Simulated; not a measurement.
Ionisation ladder of fermium, from Fm XLV to Fm LXVI. Each ion is in the ground configuration listed by NIST, and IE = E(next ion) - E(this ion). All-electron calculation, non-relativistic Kohn-Sham, PBE, spin-polarised, spherical densities, point nucleus; open shells are filled with parallel spins first (spin-orbit coupling, left out, can overturn this in heavy ions); relativity is left out, which matters for an element this heavy. Program: a radial shooting solver on a logarithmic mesh with Libxc functionals.

[
 {"species": "Fm XLV", "configuration": "[Kr] 4d10 4f10", "E (hartree)": "-30174.0104", "IE, Delta-SCF (eV)": "2248.4", "-e(HOMO) (eV)": "2209.6", "HOMO": "4f down", "<r> HOMO (bohr)": "0.279", "IE, NIST (eV)": "2120", "kind": "theory", "error (eV)": "+128.4"},
 {"species": "Fm XLVI", "configuration": "[Kr] 4d10 4f9", "E (hartree)": "-30091.3830", "IE, Delta-SCF (eV)": "2326.7", "-e(HOMO) (eV)": "2287.4", "HOMO": "4f down", "<r> HOMO (bohr)": "0.277", "IE, NIST (eV)": "2210", "kind": "theory", "error (eV)": "+116.7"},
 {"species": "Fm XLVII", "configuration": "[Kr] 4d10 4f8", "E (hartree)": "-30005.8798", "IE, Delta-SCF (eV)": "2405.7", "-e(HOMO) (eV)": "2366.1", "HOMO": "4f down", "<r> HOMO (bohr)": "0.275", "IE, NIST (eV)": "2300", "kind": "theory", "error (eV)": "+105.7"},
 {"species": "Fm XLVIII", "configuration": "[Kr] 4d10 4f7", "E (hartree)": "-29917.4707", "IE, Delta-SCF (eV)": "2505.4", "-e(HOMO) (eV)": "2464.6", "HOMO": "4f up", "<r> HOMO (bohr)": "0.272", "IE, NIST (eV)": "2390", "kind": "theory", "error (eV)": "+115.4"},
 {"species": "Fm XLIX", "configuration": "[Kr] 4d10 4f6", "E (hartree)": "-29825.4005", "IE, Delta-SCF (eV)": "2587.4", "-e(HOMO) (eV)": "2546.2", "HOMO": "4f up", "<r> HOMO (bohr)": "0.270", "IE, NIST (eV)": "2490", "kind": "theory", "error (eV)": "+97.4"},
 {"species": "Fm L", "configuration": "[Kr] 4d10 4f5", "E (hartree)": "-29730.3161", "IE, Delta-SCF (eV)": "2670.3", "-e(HOMO) (eV)": "2628.7", "HOMO": "4f up", "<r> HOMO (bohr)": "0.267", "IE, NIST (eV)": "2590", "kind": "theory", "error (eV)": "+80.3"},
 {"species": "Fm LI", "configuration": "[Kr] 4d10 4f4", "E (hartree)": "-29632.1852", "IE, Delta-SCF (eV)": "2754.0", "-e(HOMO) (eV)": "2712.0", "HOMO": "4f up", "<r> HOMO (bohr)": "0.265", "IE, NIST (eV)": "2680", "kind": "theory", "error (eV)": "+74.0"},
 {"species": "Fm LII", "configuration": "[Kr] 4d10 4f3", "E (hartree)": "-29530.9765", "IE, Delta-SCF (eV)": "2838.6", "-e(HOMO) (eV)": "2796.2", "HOMO": "4f up", "<r> HOMO (bohr)": "0.264", "IE, NIST (eV)": "2760", "kind": "theory", "error (eV)": "+78.6"},
 {"species": "Fm LIII", "configuration": "[Kr] 4d10 4f2", "E (hartree)": "-29426.6591", "IE, Delta-SCF (eV)": "2924.0", "-e(HOMO) (eV)": "2881.2", "HOMO": "4f up", "<r> HOMO (bohr)": "0.262", "IE, NIST (eV)": "2850", "kind": "theory", "error (eV)": "+74.0"},
 {"species": "Fm LIV", "configuration": "[Kr] 4d10 4f1", "E (hartree)": "-29319.2036", "IE, Delta-SCF (eV)": "3010.2", "-e(HOMO) (eV)": "2967.0", "HOMO": "4f up", "<r> HOMO (bohr)": "0.260", "IE, NIST (eV)": "2950", "kind": "theory", "error (eV)": "+60.2"},
 {"species": "Fm LV", "configuration": "[Kr] 4d10", "E (hartree)": "-29208.5815", "IE, Delta-SCF (eV)": "3415.9", "-e(HOMO) (eV)": "3376.7", "HOMO": "4d", "<r> HOMO (bohr)": "0.286", "IE, NIST (eV)": "3403", "kind": "theory", "error (eV)": "+12.9"},
 {"species": "Fm LVI", "configuration": "[Kr] 4d9", "E (hartree)": "-29083.0508", "IE, Delta-SCF (eV)": "3494.4", "-e(HOMO) (eV)": "3455.1", "HOMO": "4d down", "<r> HOMO (bohr)": "0.285", "IE, NIST (eV)": "3480", "kind": "theory", "error (eV)": "+14.4"},
 {"species": "Fm LVII", "configuration": "[Kr] 4d8", "E (hartree)": "-28954.6336", "IE, Delta-SCF (eV)": "3573.3", "-e(HOMO) (eV)": "3533.8", "HOMO": "4d down", "<r> HOMO (bohr)": "0.283", "IE, NIST (eV)": "3561", "kind": "theory", "error (eV)": "+12.3"},
 {"species": "Fm LVIII", "configuration": "[Kr] 4d7", "E (hartree)": "-28823.3189", "IE, Delta-SCF (eV)": "3652.3", "-e(HOMO) (eV)": "3612.8", "HOMO": "4d down", "<r> HOMO (bohr)": "0.282", "IE, NIST (eV)": "3647", "kind": "theory", "error (eV)": "+5.3"},
 {"species": "Fm LIX", "configuration": "[Kr] 4d6", "E (hartree)": "-28689.0977", "IE, Delta-SCF (eV)": "3731.6", "-e(HOMO) (eV)": "3691.9", "HOMO": "4d down", "<r> HOMO (bohr)": "0.281", "IE, NIST (eV)": "3730", "kind": "theory", "error (eV)": "+1.6"},
 {"species": "Fm LX", "configuration": "[Kr] 4d5", "E (hartree)": "-28551.9645", "IE, Delta-SCF (eV)": "3831.7", "-e(HOMO) (eV)": "3791.1", "HOMO": "4d up", "<r> HOMO (bohr)": "0.279", "IE, NIST (eV)": "3810", "kind": "theory", "error (eV)": "+21.7"},
 {"species": "Fm LXI", "configuration": "[Kr] 4d4", "E (hartree)": "-28411.1510", "IE, Delta-SCF (eV)": "3913.3", "-e(HOMO) (eV)": "3872.5", "HOMO": "4d up", "<r> HOMO (bohr)": "0.278", "IE, NIST (eV)": "3986", "kind": "theory", "error (eV)": "-72.7"},
 {"species": "Fm LXII", "configuration": "[Kr] 4d3", "E (hartree)": "-28267.3401", "IE, Delta-SCF (eV)": "3995.2", "-e(HOMO) (eV)": "3954.2", "HOMO": "4d up", "<r> HOMO (bohr)": "0.277", "IE, NIST (eV)": "4070", "kind": "theory", "error (eV)": "-74.8"},
 {"species": "Fm LXIII", "configuration": "[Kr] 4d2", "E (hartree)": "-28120.5209", "IE, Delta-SCF (eV)": "4077.2", "-e(HOMO) (eV)": "4036.2", "HOMO": "4d up", "<r> HOMO (bohr)": "0.275", "IE, NIST (eV)": "4160", "kind": "theory", "error (eV)": "-82.8"},
 {"species": "Fm LXIV", "configuration": "[Kr] 4d1", "E (hartree)": "-27970.6852", "IE, Delta-SCF (eV)": "4159.5", "-e(HOMO) (eV)": "4118.3", "HOMO": "4d up", "<r> HOMO (bohr)": "0.274", "IE, NIST (eV)": "4245", "kind": "theory", "error (eV)": "-85.5"},
 {"species": "Fm LXV", "configuration": "[Kr]", "E (hartree)": "-27817.8279", "IE, Delta-SCF (eV)": "4475.5", "-e(HOMO) (eV)": "4436.7", "HOMO": "4p", "<r> HOMO (bohr)": "0.287", "IE, NIST (eV)": "4586", "kind": "theory", "error (eV)": "-110.5"},
 {"species": "Fm LXVI", "configuration": "[Ar] 3d10 4s2 4p5", "E (hartree)": "-27653.3573", "IE, Delta-SCF (eV)": "4552.6", "-e(HOMO) (eV)": "4514.2", "HOMO": "4p down", "<r> HOMO (bohr)": "0.286", "IE, NIST (eV)": "4670", "kind": "theory", "error (eV)": "-117.4"}
]

Reference values: NIST Atomic Spectra Database (exp. = measured, semi-emp. = semi-empirical, theory = theoretical value adopted there). The ionisation energy per charge of the ion left behind rises most, in proportion, at Fm LV ([Kr] 4d10), from 55.744 to 62.107 eV. Relativity is left out here, which matters for elements this heavy. Open shells are spherical and high-spin; term and fine-structure splittings are not resolved.

Cost: 23 timed runs behind this needed 0.12 to 0.16 s of wall time each (median 0.14 s), on one thread (processor not recorded).
